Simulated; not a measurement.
System: SrCl2, net charge 0, singlet state. SMILES: [Cl][Sr][Cl]

Atoms: Sr1, Cl2, Cl3. Bonds: Sr1-Cl2, Sr1-Cl3.

Optimised bond lengths (Å) and angles (degrees) at several levels: r2SCAN/def2-TZVP with the program; B3LYP-D3(BJ)/def2-TZVP with the program; PBE0/def2-TZVP with the program.

```csv
coordinate,r2SCAN/def2-TZVP,B3LYP-D3(BJ)/def2-TZVP,PBE0/def2-TZVP
Sr1-Cl2,2.608,2.621,(withheld)
Cl2-Sr1-Cl3,141.8,143.8,(withheld)
```

Some entries are withheld; supply them.


- Sr1-Cl2, PBE0/def2-TZVP: 2.602
- Cl2-Sr1-Cl3, PBE0/def2-TZVP: 144.3
